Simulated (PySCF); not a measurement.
A PySCF script (with the pyscf-properties extension) for the NMR shieldings of `[SiH2](SCC)COC`, C4H12OSSi, on a GFN2-xTB geometry:

```python
import basis_set_exchange as bse
import numpy as np
from pyscf import gto, dft
from pyscf.prop import nmr

atoms = """
C     3.511730    0.482578   -0.549395
C     2.885958   -0.841802   -0.163082
S     1.446805   -0.634476    0.952277
Si   -0.086130   -0.111443   -0.449481
C    -1.704431   -0.031537    0.530927
O    -2.698999    0.245272   -0.432464
C    -3.986702    0.354773    0.117276
H     4.400530    0.308061   -1.152583
H     2.812657    1.085347   -1.123490
H     3.797731    1.036013    0.341389
H     2.549277   -1.396247   -1.037208
H     3.590157   -1.452903    0.399163
H    -0.132242   -1.158026   -1.468247
H     0.200798    1.186911   -1.058447
H    -1.685239    0.755398    1.297663
H    -1.924794   -0.975195    1.048995
H    -4.038497    1.177844    0.841122
H    -4.280742   -0.574293    0.621591
H    -4.667672    0.552974   -0.708305
"""
names = dict.fromkeys(["C", "S", "Si", "O", "H"], "pcSseg-1")
basis = {el: gto.basis.parse(bse.get_basis(n, elements=[el], fmt="nwchem")) for el, n in names.items()}
mol = gto.M(atom=atoms, basis=basis, charge=0, verbose=0)
mf = dft.RKS(mol, xc="PBE0")
mf.grids.level = 2
mf.grids.alignment = dft.numint.BLKSIZE   # the property module wants whole blocks of grid points
mf.conv_tol = 1e-9
mf.kernel()

calc = nmr.RKS(mf)   # GIAO
C = mf.mo_coeff
Co = C[:, mf.mo_occ > 0]
resp = mf.gen_response(singlet=True, hermi=2)
def vind(x):   # induced exchange potential for any number of trial vectors
    d = np.einsum("pi,xij,qj->xpq", C, 2 * x.reshape(-1, C.shape[1], Co.shape[1]), Co, optimize=True)
    return np.einsum("xpq,pi,qj->xij", resp(d - d.transpose(0, 2, 1)), C, Co, optimize=True).ravel()
mo1, _ = nmr.rhf.solve_mo1(calc, with_cphf=vind)
sigma = calc.kernel(mo1)
for i, s in enumerate(sigma):   # ppm
    w = np.linalg.eigvalsh((s + s.T) / 2)
    print("%2d %-2s iso %8.1f  s11 %8.1f  s22 %8.1f  s33 %8.1f" % (i, mol.atom_pure_symbol(i), w.mean(), *w))
```

Problem. What does it print?

Solution. 
```
 0 C  iso    166.8  s11    148.1  s22    166.5  s33    185.9
 1 C  iso    157.3  s11    138.3  s22    158.7  s33    174.8
 2 S  iso    665.7  s11    502.0  s22    593.1  s33    902.0
 3 Si iso    378.7  s11    338.9  s22    375.3  s33    422.0
 4 C  iso    123.2  s11     84.7  s22     97.3  s33    187.6
 5 O  iso    335.1  s11    320.5  s22    332.2  s33    352.7
 6 C  iso    121.3  s11     89.6  s22     90.5  s33    183.8
 7 H  iso     30.4  s11     25.5  s22     27.1  s33     38.6
 8 H  iso     30.3  s11     25.2  s22     30.7  s33     35.0
 9 H  iso     30.4  s11     26.4  s22     28.7  s33     36.2
10 H  iso     29.3  s11     23.7  s22     28.8  s33     35.3
11 H  iso     29.0  s11     22.4  s22     27.9  s33     36.7
12 H  iso     27.0  s11     23.2  s22     25.9  s33     31.8
13 H  iso     26.7  s11     22.3  s22     26.7  s33     31.2
14 H  iso     28.3  s11     24.6  s22     28.4  s33     32.0
15 H  iso     28.3  s11     24.5  s22     28.3  s33     32.1
16 H  iso     28.4  s11     24.7  s22     26.2  s33     34.4
17 H  iso     28.4  s11     24.8  s22     26.2  s33     34.4
18 H  iso     27.8  s11     23.7  s22     25.1  s33     34.5
```

These numbers come from an equivalent density-fitted implementation of the same equations, which agrees with the script to about 0.01 ppm for H and up to a few tenths of a ppm for heavy atoms, so last digits may differ.

Problem. Turn these shieldings into chemical shifts. Chemical shifts δ = σref − σ; TMS for 13C (σref 186.93), 29Si (σref 349.16), 1H (σref 31.72); 33S (σref 503.73) against CS2; 17O (σref 336.08) against H2O, all at this level.

Solution. Averaging equivalent atoms: C 6: 65.6; C 4: 63.7; C 1: 29.6; C 0: 20.1; S 2: -162; Si 3: -29.6; O 5: 1.0; H 12/13: 4.86; H 16/17/18: 3.50; H 14/15: 3.39; H 10/11: 2.55; H 7/8/9: 1.34 ppm. Experimental scales use liquid or dissolved standards, which lie at an offset from isolated H2O (liquid H2O: subtract about 36 ppm).

Size and cost of the density-fitted run: 193 basis functions, 41 s wall time on 1 thread of an Arm Neoverse V1, shared host; peak memory 0.89 GiB.
